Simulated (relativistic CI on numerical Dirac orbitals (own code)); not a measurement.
**Bh48+: computed level list**

Computed by Dirac-Coulomb-Breit CI, separate exchange-only KLI orbitals for each configuration, model QED (radiative potential, 1s self-energy scaled to tabulated hydrogen-like ionisation energies), unscaled Slater integrals (own radial code, finite nucleus).

Configuration list (outside the closed core [Ar] 3d10): 4s2.4p6.4d10.4f13, 4s2.4p6.4d9.4f14, 4s2.4p6.4d10.4f12.5s, 4s2.4p6.4d10.4f11.5s2, 4s2.4p6.4d10.4f12.5p, 4s2.4p5.4d10.4f14, 4s2.4p6.4d10.4f11.5s.5p, 4s2.4p6.4d9.4f13.5s, 4s2.4p6.4d10.4f12.5d, 4s2.4p6.4d9.4f12.5s2, 4s2.4p6.4d10.4f11.5p2, 4s.4p6.4d10.4f14, 4s2.4p6.4d8.4f14.5s, 4s2.4p6.4d10.4f12.5f, 4s2.4p6.4d9.4f13.5p, 4s2.4p6.4d8.4f14.5p. Levels of other configurations are missing.

The lowest level is 4s2.4p6.4d10.4f13 2F°_7/2, with 100 % of that term; Hund's rules for 4s2.4p6.4d10.4f13 give 2F° with J = 7/2, in agreement.

| No. | Configuration | Term | J | E (eV) | % | Next component (%) | Landé g |
| --- | --- | --- | --- | --- | --- | --- | --- |
| 1 | 4s2.4p6.4d10.4f13 | 2F° | 7/2 | 0.000 | 100 |  | 1.135 |
| 2 | 4s2.4p6.4d10.4f13 | 2F° | 5/2 | 29.230 | 100 |  | 0.848 |
| 3 | 4f12(3H).5s | 4H | 13/2 | 367.902 | 93 | 7 2I | 1.212 |
| 4 | 4f12(3H).5s | 2H | 11/2 | 369.988 | 62 | 30 4H | 1.082 |
| 5 | 4f12(3F).5s | 4F | 9/2 | 370.252 | 62 | 34 2G | 1.235 |
| 6 | 4f12(3F).5s | 2F | 7/2 | 371.592 | 41 | 38 2G | 1.034 |
| 7 | 4f12(1D).5s | 2D | 5/2 | 378.288 | 52 | 30 4P | 1.269 |
| 8 | 4f12(1D).5s | 2D | 3/2 | 378.714 | 53 | 21 2P | 0.868 |
| 9 | 4f12(3P).5s | 4P | 1/2 | 390.783 | 42 | 42 2S | 2.070 |
| 10 | 4f12(3H).5s | 4H | 11/2 | 397.123 | 68 | 31 2H | 1.111 |
| 11 | 4f12(3H).5s | 4H | 9/2 | 397.135 | 73 | 21 2H | 0.964 |
| 12 | 4f12(3F).5s | 4F | 7/2 | 399.228 | 63 | 21 2G | 1.068 |
| 13 | 4f12(1G).5s | 2G | 9/2 | 399.874 | 38 | 32 4F | 1.112 |
| 14 | 4f12(3F).5s | 4F | 5/2 | 400.625 | 65 | 33 2F | 0.972 |
| 15 | 4f12(3F).5s | 2F | 7/2 | 400.987 | 56 | 19 4F | 1.061 |
| 16 | 4f12(3P).5s | 4P | 5/2 | 406.985 | 55 | 32 2F | 1.290 |
| 17 | 4f12(3F).5s | 4F | 3/2 | 407.444 | 38 | 33 2P | 1.071 |
| 18 | 4f12(1I).5s | 2I | 13/2 | 408.669 | 93 | 7 4H | 1.079 |
| 19 | 4f12(1I).5s | 2I | 11/2 | 408.831 | 92 | 6 2H | 0.928 |
| 20 | 4f12(3P).5s | 4P | 3/2 | 411.414 | 65 | 32 2P | 1.565 |
| 21 | 4f12(3P).5s | 2P | 1/2 | 412.863 | 69 | 31 4P | 1.284 |
| 22 | 4f12(3H).5s | 4H | 7/2 | 427.083 | 68 | 27 2G | 0.738 |
| 23 | 4f12(3H).5s | 2H | 9/2 | 428.434 | 47 | 25 4H | 0.979 |
| 24 | 4f12(1D).5s | 2D | 3/2 | 434.168 | 44 | 39 4F | 0.729 |
| 25 | 4f12(1D).5s | 2D | 5/2 | 434.542 | 43 | 27 2F | 1.122 |
| 26 | 4f12(1S).5s | 2S | 1/2 | 450.241 | 57 | 27 4P | 1.960 |
| 27 | 4f12(3H).5p | 4G° | 11/2 | 470.749 | 56 | 22 2H° | 1.186 |
| 28 | 4f12(3H).5p | 2I° | 13/2 | 472.177 | 43 | 26 4I° | 1.108 |
| 29 | 4f12(1G).5p | 2F° | 7/2 | 472.942 | 32 | 32 4D° | 1.188 |
| 30 | 4f12(3F).5p | 2G° | 9/2 | 473.938 | 36 | 27 2H° | 1.083 |
| 31 | 4f12(1D).5p | 2D° | 3/2 | 480.763 | 36 | 30 2P° | 1.150 |
| 32 | 4f12(1D).5p | 2F° | 5/2 | 481.320 | 45 | 25 2D° | 0.993 |
| 33 | 4s2.4p6.4d9.4f14 | 2D | 5/2 | 483.069 | 100 |  | 1.191 |
| 34 | 4f12(1S).5p | 2P° | 1/2 | 493.440 | 55 | 32 4D° | 0.662 |
| 35 | 4f12(3H).5p | 4I° | 11/2 | 500.002 | 52 | 20 2I° | 0.990 |
| 36 | 4f12(3H).5p | 4G° | 9/2 | 500.121 | 32 | 32 4H° | 1.043 |
| 37 | 4f12(3F).5p | 4G° | 7/2 | 502.056 | 28 | 26 2G° | 1.030 |
| 38 | 4f12(1G).5p | 2H° | 9/2 | 503.067 | 35 | 27 2G° | 1.006 |
| 39 | 4f12(3F).5p | 4F° | 5/2 | 503.136 | 40 | 27 4D° | 1.117 |
| 40 | 4f12(3F).5p | 2F° | 7/2 | 504.337 | 32 | 30 4G° | 1.059 |
| 41 | 4f12(3P).5p | 4P° | 3/2 | 509.510 | 26 | 21 2D° | 1.207 |
| 42 | 4f12(3P).5p | 2D° | 5/2 | 510.612 | 28 | 25 4G° | 1.066 |
| 43 | 4f12(1I).5p | 2K° | 13/2 | 511.429 | 68 | 28 2I° | 0.975 |
| 44 | 4f12(1I).5p | 2H° | 11/2 | 512.112 | 60 | 34 2I° | 1.034 |
| 45 | 4f12(3P).5p | 4P° | 1/2 | 513.475 | 52 | 28 4D° | 1.784 |

Energies count from the lowest computed level; ° marks odd parity. Percentages are summed over parent terms; the parents shown are those of the largest component, closed shells are left out there.

The mean weight of the leading LS term, summed over parents, in these 45 levels is 55 %, and that of the leading jj configuration (from the same eigenvectors) 99 %, so jj coupling describes them better and the LS labels are nominal.

At this charge energies of transitions that change n are usually good to better than 1 %, and those within a shell (Δn = 0) to a few per cent.

LS names give the leading component of a level, which can be under half, so a name can repeat, a term be missing and a line seem to break the LS rules.

Run time: the calculation behind this took 1.7 s of wall time on one thread (processor not recorded).
